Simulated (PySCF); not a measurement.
The aim was a calculation of H3Si2, charge +1, singlet, geometry from GFN2-xTB (a state made from the parent by changing its charge) with TPSS/6-31G* in PySCF.

Input for PySCF:
```python
from pyscf import gto, scf, dft

mol = gto.Mole()
mol.atom = '''
    Si    1.367984   -0.020543   -0.008493
    Si   -1.053224    0.015816    0.006539
    H    -1.449686    1.406905   -0.249085
    H    -1.467673   -0.446887    1.337625
    H    -1.489278   -0.893843   -1.061182
'''
mol.basis = '6-31g*'
mol.charge = 1
mol.spin = 0
mol.verbose = 4
mol.build()

mf = dft.RKS(mol)
mf.xc = ',tpss'
mf.kernel()
```

What the program printed (banner, timings and long lists left out):

```
PySCF version 2.14.0

[INPUT] verbose = 4
[INPUT] num. atoms = 5
[INPUT] num. electrons = 30
[INPUT] charge = 1
[INPUT] spin (= nelec alpha-beta = 2S) = 0
[INPUT] symmetry False subgroup None
[INPUT] Mole.unit = angstrom
[INPUT] Symbol           X                Y                Z      unit          X                Y                Z       unit  Magmom
[INPUT]  1 Si     1.367984000000  -0.020543000000  -0.008493000000 AA    2.585115102787  -0.038820643777  -0.016049443976 Bohr   0.0
[INPUT]  2 Si    -1.053224000000   0.015816000000   0.006539000000 AA   -1.990304907819   0.029887908386   0.012356919129 Bohr   0.0
[INPUT]  3 H     -1.449686000000   1.406905000000  -0.249085000000 AA   -2.739509506616   2.658665133281  -0.470702431737 Bohr   0.0
[INPUT]  4 H     -1.467673000000  -0.446887000000   1.337625000000 AA   -2.773500010419  -0.844494038629   2.527744907371 Bohr   0.0
[INPUT]  5 H     -1.489278000000  -0.893843000000  -1.061182000000 AA   -2.814327543340  -1.689118468360  -2.005343348318 Bohr   0.0

nuclear repulsion = 65.6293645289692
number of shells = 22
number of NR pGTOs = 114
number of NR cGTOs = 42
basis = 6-31g*
ecp = {}

******** <class 'pyscf.dft.rks.RKS'> ********
method = RKS
initial guess = minao
damping factor = 0
level_shift factor = 0
DIIS = <class 'pyscf.scf.diis.CDIIS'>
diis_start_cycle = 1
diis_space = 8
diis_damp = 0
SCF conv_tol = 1e-09
SCF conv_tol_grad = None
SCF max_cycles = 50
direct_scf = True
direct_scf_tol = 1e-13
XC library pyscf.dft.libxc version 7.1.2
    S. Lehtola, C. Steigemann, M. J. T. Oliveira, and M. A. L. Marques,  SoftwareX 7, 1–5 (2018)
XC functionals = ,tpss
    J. Tao, J. P. Perdew, V. N. Staroverov, and G. E. Scuseria,  Phys. Rev. Lett. 91, 146401 (2003)
    J. P. Perdew, J. Tao, V. N. Staroverov, and G. E. Scuseria,  J. Chem. Phys. 120, 6898 (2004)
radial grids:
    Treutler-Ahlrichs [JCP 102, 346 (1995); DOI:10.1063/1.469408] (M4) radial grids

becke partition: Becke, JCP 88, 2547 (1988); DOI:10.1063/1.454033
pruning grids: <function nwchem_prune>
grids dens level: 3
symmetrized grids: False
atomic radii adjust function: <function treutler_atomic_radii_adjust>
small_rho_cutoff = 0
Set gradient conv threshold to 3.16228e-05
Initial guess from minao.
tot grids = 67784
init E= -538.798653008601
  HOMO = 0.0922933128720029  LUMO = 0.116183690322202  gap/eV = 0.65009
cycle= 1 E= -538.900222452593  delta_E= -0.102  |g|= 1.51  |ddm|= 4.15
  HOMO = -0.413862187296247  LUMO = -0.360529805018582  gap/eV = 1.45125
cycle= 2 E= -538.888479122103  delta_E= 0.0117  |g|= 1.23  |ddm|= 4.24
  HOMO = -0.186361066808795  LUMO = -0.175352243851591  gap/eV = 0.29957
cycle= 3 E= -539.387531780421  delta_E= -0.499  |g|= 0.353  |ddm|=  2.5
  HOMO = -0.203230889987853  LUMO = -0.183803176175153  gap/eV = 0.52866
cycle= 4 E= -539.4302903343  delta_E= -0.0428  |g|= 0.13  |ddm|= 0.795
  HOMO = -0.201091646904903  LUMO = -0.175417212541305  gap/eV = 0.69864
cycle= 5 E= -539.432212554502  delta_E= -0.00192  |g|= 0.123  |ddm|= 0.426
  HOMO = -0.206069385055509  LUMO = -0.183009987988126  gap/eV = 0.62748
cycle= 6 E= -539.440704270384  delta_E= -0.00849  |g|= 0.00692  |ddm|= 0.38
  HOMO = -0.205186767197301  LUMO = -0.182980265113448  gap/eV = 0.60427
cycle= 7 E= -539.440728897171  delta_E= -2.46e-05  |g|= 0.00184  |ddm|= 0.044
  HOMO = -0.205330900038441  LUMO = -0.183037371845181  gap/eV = 0.60664
cycle= 8 E= -539.440730440046  delta_E= -1.54e-06  |g|= 0.000629  |ddm|= 0.0052
  HOMO = -0.205324040580777  LUMO = -0.183008197370458  gap/eV = 0.60725
cycle= 9 E= -539.440730664676  delta_E= -2.25e-07  |g|= 9.11e-05  |ddm|= 0.0011
  HOMO = -0.205318289724392  LUMO = -0.183003851379344  gap/eV = 0.60721
cycle= 10 E= -539.440730670439  delta_E= -5.76e-09  |g|= 1.47e-05  |ddm|= 0.000377
  HOMO = -0.205317937349109  LUMO = -0.183003240887114  gap/eV = 0.60721
cycle= 11 E= -539.440730670255  delta_E= 1.84e-10  |g|= 1.82e-05  |ddm|= 0.000136
  HOMO = -0.205318137274675  LUMO = -0.183003406203782  gap/eV = 0.60721
Extra cycle  E= -539.440730665823  delta_E= 4.43e-09  |g|= 6.77e-05  |ddm|= 0.000406
converged SCF energy = -539.440730665823
```

### Question
Diagnose this run.

### Answer
A comma was put ahead of the name, which keeps the correlation part alone. The run ends without an error, but with the wrong result: -539.44073 Eh against -580.41035 Eh for the correct input (40.97 Eh). Signs: functional in use ,tpss in place of tpss. Mend: 'tpss'.
```diff
 mf = dft.RKS(mol)
-mf.xc = ',tpss'
+mf.xc = 'tpss'
 mf.kernel()
```
